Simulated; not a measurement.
Species: Fr18+. Configuration: [Xe] 4f14 5d1 (the NIST ground configuration).

Method: non-relativistic Kohn-Sham, PBE, spin-polarised, spherical densities, point nucleus; open shells are filled with parallel spins first (spin-orbit coupling, left out, can overturn this in heavy ions); relativity is left out, which matters for an element this heavy; computed with a radial shooting solver on a logarithmic mesh with Libxc functionals.

Energy parts (Ry):
| part | energy |
|---|---|
| total | -44739.5584 |
| kinetic | 44731.2718 |
| electron-nucleus | -104346.2231 |
| Hartree | 15643.1213 |
| exchange-correlation | -767.7284 |

Orbitals (lengths in bohr, moments of r in powers of bohr):
orbital  occ.  eigenvalue (Ry)      <r^2>
1s up       1        -6598.793  0.0004039
1s down     1        -6598.793  0.0004039
2s up       1        -1152.014   0.006231
2s down     1        -1151.995   0.006231
2p up       3        -1113.129   0.004582
2p down     3        -1113.114   0.004582
3s up       1        -303.5000    0.03788
3s down     1        -303.4918    0.03788
3p up       3        -284.7449    0.03466
3p down     3        -284.7369    0.03466
3d up       5        -249.7680    0.02637
3d down     5        -249.7553    0.02637
4s up       1        -92.67178     0.1732
4s down     1        -92.65821     0.1732
4p up       3        -84.20295     0.1749
4p down     3        -84.18802     0.1748
4d up       5        -68.49124     0.1761
4d down     5        -68.47278     0.1760
4f up       7        -46.91497     0.1720
4f down     7        -46.89441     0.1718
5s up       1        -37.76768     0.6913
5s down     1        -37.65472     0.6906
5p up       3        -34.42612     0.7411
5p down     3        -34.31094     0.7407
5d up       1        -28.50189     0.8619
5d down     0        -28.38540     0.8624

The highest occupied level is 5d up at -387.79 eV. Summed over all electrons, <r^2> = 12.84 bohr^2, which gives a Langevin (diamagnetic) susceptibility term of -10.2 x 10^-6 cm^3/mol. The spin density at the nucleus is -1.452 e/bohr^3 (1s -0.046, 2s -0.228, 3s -0.222, 4s 0.114, 5s -1.070).

Timing: the calculation behind this needed 0.23 s (wall time) on one thread (processor not recorded).
